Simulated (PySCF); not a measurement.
Re, sextet (core potentials on Re).

Input for PySCF:
```python
from pyscf import gto, scf, dft

mol = gto.M(
    atom='''
Re    0.000000    0.000000    0.000000
''',
    basis='def2-tzvp',
    ecp={'Re': 'def2-tzvp'},
    charge=0,
    spin=5,
    verbose=3,
)

mf = dft.UKS(mol)
mf.xc = 'b3lyp'
mf.kernel()
mf.analyze()
```

Question: What does this run give for the HOMO energy, dipole moment, total energy, number of basis functions, <S^2>?

Answer: 
| Property | Value |
|---|---|
| HOMO energy | -5.49 eV |
| dipole moment | 0.00 D |
| total energy | -156.407775 Ry |
| number of basis functions | 40 |
| <S^2> | 8.761 |

These values belong to the state on which the SCF converged, which isn't shown to be the lowest.
